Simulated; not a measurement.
Program: an electronic-structure code. Geometries: PBE0-D4/def2-TZVP. ΔE: electronic, gas phase. CCSD(T)/CBS adds triple-zeta CCSD(T) − MP2 to the extrapolated MP2 energy (def2 sets, frozen cores). DFT in def2-TZVPP. B3LYP here is the variant with VWN-RPA as its local correlation; programs differ in this. def2 core potentials past Kr. For In outer-core shells are correlated without core-valence functions, which leaves a few kJ/mol of doubt a bond. One conformer a species, not always the lowest.

Consider the ligand exchange at the In–O bond: `CC[O][InH][Cl]` + `CCNC` → `CC[N](C)[InH][Cl]` + `CCO`.

`CC[O][InH][Cl]`:

Cartesian coordinates in Å:
```
C 1.278 0.708 -0.270
C 0.206 0.583 0.790
O -0.217 -0.751 0.964
In -1.511 -1.619 -0.233
Cl -2.389 -0.069 -1.742
H 2.121 0.052 -0.041
H 1.646 1.736 -0.333
H 0.882 0.437 -1.254
H 0.601 0.918 1.758
H -0.634 1.245 0.541
H -1.983 -3.239 -0.180
```

`CCNC`:

Cartesian coordinates in Å:
```
C 0.477 -0.741 -1.640
C 0.166 -0.608 -0.165
N -0.034 0.776 0.206
C -0.395 0.946 1.594
H 1.362 -0.155 -1.899
H 0.658 -1.783 -1.909
H -0.356 -0.381 -2.251
H 1.004 -0.994 0.426
H -0.705 -1.241 0.090
H -0.746 1.183 -0.388
H -0.589 2.000 1.802
H -1.280 0.364 1.903
H 0.439 0.633 2.229
```

`CC[N](C)[InH][Cl]`:

Cartesian coordinates in Å:
```
C 0.202 0.066 -1.944
C -0.523 -0.599 -0.782
N -0.145 -0.107 0.524
C 1.186 -0.466 0.946
In -1.354 1.049 1.615
Cl -0.294 1.646 3.614
H -0.136 -0.353 -2.896
H 0.008 1.142 -1.954
H 1.282 -0.082 -1.884
H -0.345 -1.686 -0.824
H -1.602 -0.466 -0.917
H 1.967 -0.023 0.313
H 1.368 -0.130 1.968
H 1.323 -1.557 0.921
H -2.935 1.566 1.299
```

`CCO`:

Cartesian coordinates in Å:
```
C 0.513 0.717 -0.236
C -0.398 -0.255 0.481
O -0.992 -1.195 -0.390
H 0.915 1.459 0.460
H -0.028 1.241 -1.027
H 1.363 0.198 -0.691
H -1.231 0.279 0.945
H 0.149 -0.762 1.288
H -0.290 -1.682 -0.830
```

```tsv
level	ΔE (kcal/mol)
B3LYP	6.5
HF/def2-TZVPP	8.0
CCSD(T)/def2-TZVPP	4.0
CCSD/CBS(def2)	4.4
```

**Question.** What does CCSD(T)/CBS give? (Best estimate.)

**Answer.** The calculation gave: +3.9 kcal/mol. The listed levels differ from it by 2.6, 4.1, 0.1, 0.5 kcal/mol.

Largest T1 diagnostic among the species: 0.015.

In def2-TZVPP, CCSD(T) changes the Hartree–Fock value by −4.1 kcal/mol (the triples alone add −0.4 kcal/mol) and MP2 changes it by −4.9 kcal/mol. The D4 term adds −1.1 kcal/mol with B3LYP and −0.6 kcal/mol with PBE0; it sums over pairs of atoms, weighted by their polarisabilities, and B3LYP, whose exchange is more repulsive, gets the larger term.

CCSD(T)/CBS has its own doubt, a few kJ/mol and more with outer-core shells, so smaller differences from it don't rank the levels.

Wall times of runs on species here (9 to 15 atoms): PBE0-D4/def2-TZVPP single point (4 runs), 2.2 to 12 s each on 2 to 4 threads, plus one NVIDIA H100 GPU for one of the runs; PBE0-D4/def2-TZVP relaxation (4 runs), 14 to 33 s each on 2 to 4 threads, plus one NVIDIA H100 GPU for one of the runs; CCSD(T)/def2-TZVPP single point (4 runs), 25 s to 2 min each on 2 to 4 threads, plus one NVIDIA H100 GPU for one of the runs; PBE0-D4/def2-TZVP vibrational analysis (3 runs), 63 s to 2.2 min each on 2 to 4 threads. They ran on AMD EPYC 7R13 or Intel Xeon 6975P-C (where recorded). Some hosts and some GPUs were shared, and the program was a development build.
